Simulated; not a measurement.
Question: Successive ionisation energies (eV) of one element, from differences of total energies of ions in their ground configurations, starting at charge 66: 7491.5, 8228.1, 8371.3, 8512.0, 8697.7, 8843.8, 8987.3, 9864.2, 10023.9, 21957, 22346, 22728, 23245. Method: scalar-relativistic Kohn-Sham, PBEsol, spin-polarised, spherical densities, finite nucleus; open shells are filled with parallel spins first (spin-orbit coupling, left out, can overturn this in heavy ions); Fermi nuclear charge, rms radius 5.5391 fm; computed with a radial shooting solver on a logarithmic mesh with Libxc functionals. Which element is it?

Answer: Astatine (Z = 85). The first species listed is At66+ in [Ar] 3d1, the last At78+ in [He] 2s2 2p3.

Run times: 14 timed runs behind this needed 0.07 to 3.5 s of wall time each (median 0.11 s), on one thread (processor not recorded).
